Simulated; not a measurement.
U LXXXVII, 6 electrons, occupied as [He] 2s2 2p2. Calculated with a radial shooting solver on a logarithmic mesh with Libxc functionals: Dirac Kohn-Sham, exchange-only PBE, spin-unpolarised, spherical densities, finite nucleus; open shells fill j = l - 1/2 first; Fermi nuclear charge, rms radius 5.8571 fm.

Radial electron density D(r) = 4 pi r^2 rho(r):

| r (bohr) | D(r) (e/bohr) |
|---|---|
| 0.001523 | 37.54 |
| 0.001831 | 46.65 |
| 0.002218 | 57.77 |
| 0.002666 | 69.90 |
| 0.003205 | 83.15 |
| 0.003852 | 96.92 |
| 0.004668 | 110.8 |
| 0.00561 | 122.3 |
| 0.006744 | 130.5 |
| 0.008106 | 133.7 |
| 0.009822 | 130.5 |
| 0.01181 | 121.2 |
| 0.01419 | 107.3 |
| 0.01706 | 91.86 |
| 0.02067 | 78.58 |
| 0.02484 | 71.92 |
| 0.02986 | 71.69 |
| 0.03618 | 74.52 |
| 0.04349 | 73.99 |
| 0.05228 | 65.42 |
| 0.06284 | 48.90 |
| 0.07614 | 28.84 |
| 0.09153 | 13.42 |
| 0.11 | 4.612 |
| 0.1322 | 1.105 |
| 0.1602 | 0.1570 |
| 0.1926 | 0.01425 |

D(r) has 2 maxima, at r = 0.00817, 0.0392 bohr, and minima at 0.0273 bohr, inside which lie 2.54 electrons.

The calculation behind this took 0.03 s on one thread (processor not recorded).
